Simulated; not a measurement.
The numbers below are computed, except where a source is named.
Fr3.1+, configuration [Hg] 6p(1/2: 2, 3/2: 1.9) (fractional occupations, a model configuration). Level of theory: Dirac Kohn-Sham, PBEsol, spin-unpolarised, spherical densities, finite nucleus; Fermi nuclear charge, rms radius 5.6951 fm (a radial shooting solver on a logarithmic mesh with Libxc functionals).

Spin-orbit splittings of the eigenvalues, e(l+1/2) - e(l-1/2), with zeta = 2 splitting/(2l+1) and mean radii in bohr:

| shell | occ. | splitting (eV) | zeta (eV) | <r> j=l-1/2 | <r> j=l+1/2 |
|---|---|---|---|---|---|
| 2p | 6 | 2907 | 1938 | 0.05012 | 0.05967 |
| 3p | 6 | 659.6 | 439.7 | 0.1506 | 0.1679 |
| 3d | 10 | 137.5 | 55.01 | 0.1453 | 0.1505 |
| 4p | 6 | 167.0 | 111.3 | 0.3496 | 0.3851 |
| 4d | 10 | 31.08 | 12.43 | 0.3851 | 0.3961 |
| 4f | 14 | 7.622 | 2.178 | 0.3944 | 0.4001 |
| 5p | 6 | 35.91 | 23.94 | 0.7887 | 0.8713 |
| 5d | 10 | 5.009 | 2.003 | 1.013 | 1.045 |
| 6p | 3.9 | 5.549 | 3.699 | 1.923 | 2.130 |

Timing: the run behind this took 0.16 s (wall time) on one thread (processor not recorded).
